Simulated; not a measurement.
Input for the program: U-CCSD(T)/cc-pV(D+d)Z on AlH6N (SMILES N.[AlH3]), a point of a bond scan (R = 2.395 Å). Files ending in .json are basis or fitting sets from the Basis Set Exchange.

Input:
```yaml
crystal:
  periodic: [false, false, false]
  atoms:
    - {symbol: Al, position_ang: [-0.64629367, -0.10850671, 0.47668646]}
    - {symbol: H, position_ang: [0.42376528, -1.16879396, 2.33841969]}
    - {symbol: H, position_ang: [-1.09282390, 1.41419768, 0.65274904]}
    - {symbol: H, position_ang: [-1.52516027, -1.02710612, -0.48912127]}
    - {symbol: N, position_ang: [1.00801484, 0.16923634, -0.74348094]}
    - {symbol: H, position_ang: [0.74688664, 0.62277528, -1.61427258]}
    - {symbol: H, position_ang: [1.44479821, -0.71874870, -0.97340799]}
    - {symbol: H, position_ang: [1.70493426, 0.75017962, -0.28634659]}
basis:
  gaussian:
    orbitals: cc-pV_D+d_Z.json
correlation: {method: ccsd_t, electrons: outside_noble_gas}
scf: {omitted_lower_state_checks: [cluster_reference]}
magnetization: {spin_polarized: true, initial_magnetization: 0}
```

The log:

```
WARN dft: RAYON_NUM_THREADS=1 ignored (pool sized by the plan → 1); use --threads N
Functional definition: HF
these checks for a lower state are left out or cut short: cluster_reference
integrals: 0.06 GiB planned
639 factors; integrals over basis functions are off by at most 1.3e-3 eV
mean field: 0.16 GiB planned
mean field evaluation 1: about -8156.8726 eV, gradient 1.6e1 eV
mean field evaluation 2: about -8156.9042 eV, gradient 1.6e1 eV
mean field evaluation 4: about -8158.3371 eV, gradient 1.7e0 eV
mean field evaluation 8: about -8158.3583 eV, gradient 2.9e-4 eV
mean field evaluation 16: about -8158.3470 eV, gradient 2.4e-1 eV
mean field -8158.35828483 eV, -299.8141370337 hartree, gradient 3.0e-6 eV, S^2 0.000000; 2 other end points of the search recorded, 0 dependent functions left out
6 core orbitals not correlated
reference -8158.35828483 eV, -299.8141370337 hartree; 7, 7 occupied and 54, 54 virtual orbitals, 639 factors
second order -7.38111195 eV of doubles, -0.00000000 eV of singles
coupled cluster: 0.21 GiB planned
cycle   1  -8.13131975 eV  change   -7.5e-1 eV  update   7.5e-2
cycle   2  -8.49690516 eV  change   -3.7e-1 eV  update   3.1e-2
cycle   3  -8.52720989 eV  change   -3.0e-2 eV  update   1.1e-2
cycle   4  -8.52299797 eV  change    4.2e-3 eV  update   3.8e-3
cycle   5  -8.52251885 eV  change    4.8e-4 eV  update   1.0e-3
cycle   6  -8.52225815 eV  change    2.6e-4 eV  update   3.2e-4
cycle   7  -8.52221889 eV  change    3.9e-5 eV  update   1.0e-4
cycle   8  -8.52225224 eV  change   -3.3e-5 eV  update   4.4e-5
cycle   9  -8.52226158 eV  change   -9.3e-6 eV  update   1.9e-5
cycle  10  -8.52225733 eV  change    4.3e-6 eV  update   6.4e-6
perturbative correction -0.17618540 eV, -0.0064746939 hartree
Total energy: -8167.05672756 eV, -300.1337989078 hartree
Checks for a lower state left out: cluster_reference
```

Self-consistency was reached.

Cost: around 2.4 core-seconds (rough).
